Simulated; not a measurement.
Polarisabilities and homonuclear dispersion coefficients (atomic units). Calculated with a radial shooting solver on a logarithmic mesh with Libxc functionals: scalar-relativistic Kohn-Sham, exchange-only LDA, spin-polarised, spherical densities, finite nucleus; open shells are filled with parallel spins first; Fermi nuclear charge, rms radius of each element as measured or else 0.836 A^(1/3) + 0.57 fm. Response by self-consistent Sternheimer equations with the Hartree and adiabatic exchange-only LDA kernel, the relativistic mass of each level held fixed and spin-orbit coupling left out. For heavy and open-shell atoms this level of theory can miss by tens of per cent. "Uncoupled" leaves out the induced potential. Quadrupole and octupole values are given only where no p, d or f shell is open.

| species | configuration | alpha1 (bohr^3) | alpha1, uncoupled | alpha2 (bohr^5) | alpha3 (bohr^7) | C6 | C8 | recommended alpha1 |
|---|---|---|---|---|---|---|---|---|
| Ca | [Ar] 4s2 | 160.6 | 311.8 | 3822 | 106600 | 2219 | 274100 | 160.8 +/- 4 |
| Sc+ | [Ar] 3d1 4s1 | 55.76 | 76.72 | - | - | 374.5 | - | - |
| Ti2+ | [Ar] 3d2 | 5.868 | 7.250 | - | - | 17.44 | - | - |
| V3+ | [Ar] 3d2 | 2.402 | 3.212 | - | - | 6.176 | - | - |
| Cr4+ | [Ar] 3d2 | 1.401 | 1.946 | - | - | 3.035 | - | - |
| Mn5+ | [Ar] 3d2 | 0.9410 | 1.333 | - | - | 1.720 | - | - |
| Fe6+ | [Ar] 3d2 | 0.6796 | 0.9728 | - | - | 1.058 | - | - |
| Co7+ | [Ar] 3d2 | 0.5133 | 0.7390 | - | - | 0.6882 | - | - |
| Ni8+ | [Ar] 3d2 | 0.3998 | 0.5776 | - | - | 0.4664 | - | - |

Recommended values: Schwerdtfeger and Nagle, table of static dipole polarisabilities (2023 update), measured or computed.

Time and hardware: 9 timed runs behind this took 0.51 to 0.57 s of wall time each (median 0.52 s), on one thread (processor not recorded).
